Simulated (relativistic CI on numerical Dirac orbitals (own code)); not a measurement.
# One change at a time: Fm⁷⁵⁺

Base calculation: Dirac-Coulomb-Breit CI, orbitals from a KLI potential per configuration, QED by a radiative potential, unscaled Slater integrals.

Configuration list (outside the closed core [Ne]): 3s²3p⁶3d⁷, 3s²3p⁵3d⁸, 3s²3p⁴3d⁹, 3s3p⁶3d⁸, 3p⁶3d⁹, 3s3p⁵3d⁹, 3s²3p⁶3d⁶4s, 3s²3p⁶3d⁶4p, 3s²3p⁴3d⁸4s, 3s²3p⁶3d⁶4d, 3s²3p⁵3d⁷4s, 3s²3p⁶3d⁶4f, 3s²3p⁴3d⁸4p, 3s²3p⁴3d⁸4d, 3s²3p⁵3d⁷4p, 3s²3p⁶3d⁵4s², 3s3p⁵3d⁸4s, 3s²3p⁶3d⁵4s4p, 3s²3p⁵3d⁷4d, 3s3p⁵3d⁸4p, 3s²3p⁵3d⁷4f, 3s²3p⁶3d⁶5s, 3s²3p⁶3d⁵4s4d, 3s3p⁶3d⁷4s, 3s3p⁵3d⁸4d, 3s²3p⁵3d⁶4s², 3s²3p⁶3d⁶5p, 3p⁶3d⁸4s, 3s²3p⁶3d⁶5d, 3s3p⁶3d⁷4p, 3s²3p⁶3d⁶5f, 3p⁶3d⁸4p, 3s3p⁶3d⁶4s², 3s²3p⁵3d⁷5s. Levels of other configurations are missing.

Variants: (1) only the first 3 configurations; (2) one mean potential for all configurations. Shifts of the energy above 3s²3p⁶3d⁷ ⁴F9/2, in eV, for the lowest level and the first level of each name with at least 55 % of one term (blank where a level changes its place among those of its configuration and J or its character, or is not in the variant):

```tsv
Level	Base	Δ(1)	Δ(2)
3s²3p⁶3d⁷ ⁴F9/2	0.00	0.00	0.00
3s²3p⁶3d⁷ ⁴F7/2	283.43	-0.17	+0.01
3s²3p⁶3d⁷ ²H11/2	302.76	-0.02	+0.01
3s²3p⁶3d⁷ ²F7/2	316.25	+0.04	+0.01
3s²3p⁶3d⁷ ²F5/2	321.65	0.00	+0.01
3s²3p⁶3d⁷ ²D3/2	351.14	-0.17	0.00
3s²3p⁶3d⁷ ⁴F5/2	576.39	-0.28	+0.01
3s²3p⁵3d⁸ ⁴G°11/2	800.71	-1.29	-0.58
3s²3p⁵3d⁸ ⁴F°9/2	828.18	-0.51	-0.58
3s²3p⁵3d⁸ ²P°1/2	847.65	-0.24	-0.58
3s²3p⁵3d⁸ ²P°3/2	870.47	+0.17	-0.58
3s²3p⁵3d⁸ ⁴G°9/2	1094.90	-1.21	-0.58
3s²3p⁵3d⁸ ²H°11/2	1123.17	-1.17	-0.58
3s²3p⁵3d⁸ ²G°9/2	1153.64	-0.56	-0.58
3s²3p⁵3d⁸ ²F°5/2	1173.19	+0.64	-0.58
3s²3p⁵3d⁸ ⁴D°1/2	1421.44	+0.07	-0.57
3s²3p⁴3d⁹ ⁴F9/2	1655.12	-0.34	-0.96
3s²3p⁴3d⁹ ²P1/2	1670.30	+0.39	-0.96
3s²3p⁴3d⁹ ²D5/2	1698.45	+0.10	-0.95
3s²3p⁴3d⁹ ⁴P1/2	1974.69	+0.67	-0.98
3s²3p⁴3d⁹ ²D3/2	2006.14	+0.53	-0.97
```

At this charge energies of transitions that change n are usually good to better than 1 %, and those within a shell (Δn = 0) to a few per cent.

Ionisation energy from the two ground configurations alone: base 9773.04 eV. The NIST ASD value (theoretical) is 9770 eV.

LS names give the leading component of a level, which can be under half, so a name can repeat, a term be missing and a line seem to break the LS rules.

Run times: 3 timed runs behind this took 0.08 to 7.6 s of wall time each, on one thread (processor not recorded).
